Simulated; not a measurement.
A nudged elastic band was laid between two geometries of ClF4H3OW (10 atoms, charge 0, multiplicity 1).

The calculation used an electronic-structure code, RKS BLYP-D4/def2-SVP.

* movable images: 5
* climbing image: yes
* spring: 5.0 eV/Å²
* optimiser: quadratic models (default)
* start path: through a guess of the saddle point
* force threshold: 0.03 eV/Å
* iteration limit: 60
* end points: relaxed

Image 0:

```xyz
10
Properties=species:S:1:pos:R:3
W -0.080 0.205 0.093
Cl -1.019 0.186 2.268
F 1.470 0.452 -1.007
F -0.265 2.043 -0.281
F -1.887 0.144 -0.432
F 0.871 -1.298 0.783
H -0.228 -0.979 -1.114
O 1.623 1.170 1.425
H 2.455 1.120 0.905
H 1.775 0.655 2.246
```

Image 6:

```xyz
10
Properties=species:S:1:pos:R:3
W 0.251 0.164 -0.228
Cl -0.497 0.642 3.620
F 1.901 0.309 -1.221
F -0.376 1.822 -0.826
F -1.511 -0.136 0.328
F 0.539 -1.639 0.173
H -0.040 -0.361 -1.837
O 1.463 0.880 1.077
H 2.400 1.083 0.851
H 0.585 0.932 2.950
```

(1) What changes between the two ends?

(2) Give the energies along the band, and the barrier.

(3) What is the geometry of the highest image?

Results:

(1) Bonds broken: W1–Cl2, O8–H10. Bonds formed: Cl2–H10. ClF4H3OW becomes ClH + F4H2OW.

(2) The forces met the threshold. The highest image is number 4 of 0 to 6, 0.65 eV above the first end and 0.25 eV above the last; the last end lies 0.41 eV above the first. The profile has 2 maxima (images 2, 4) with wells between them (image 3): this band takes more than one step, which may be the mechanism or a detour left from its start path. A vibrational analysis at the climbing image gives one clearly imaginary mode, 529i cm⁻¹: a first-order saddle point. The orbitals stay closed-shell, which can raise the energy where a bond breaks towards radicals; this wasn't checked here.

```tsv
image	path coordinate (Å)	energy (eV)	W1–Cl2 (Å)	O8–H10 (Å)	Cl2–H10 (Å)
0	0.00	0.00	2.37	0.98	2.83
1	0.87	0.13	2.43	0.98	2.55
2	1.74	0.15	2.42	0.98	2.72
3	2.60	0.12	2.50	1.00	2.14
4	3.47	0.65	2.86	1.34	1.48
5	4.52	0.46	3.40	1.94	1.31
6	5.57	0.41	3.95	2.07	1.30
```

(3) 
```xyz
10
Properties=species:S:1:pos:R:3
W 0.201 0.139 -0.032
Cl -0.556 0.713 2.662
F 1.825 -0.210 -0.948
F -0.481 1.876 -0.190
F -1.555 -0.522 -0.073
F 0.562 -1.524 0.771
H -0.154 0.172 -1.695
O 1.583 1.161 1.111
H 2.495 0.799 1.084
H 0.795 1.093 2.198
```

Time of the run: 5.7 min on 4 threads of Arm Neoverse V1 (shared host), peak memory 0.21 GiB.
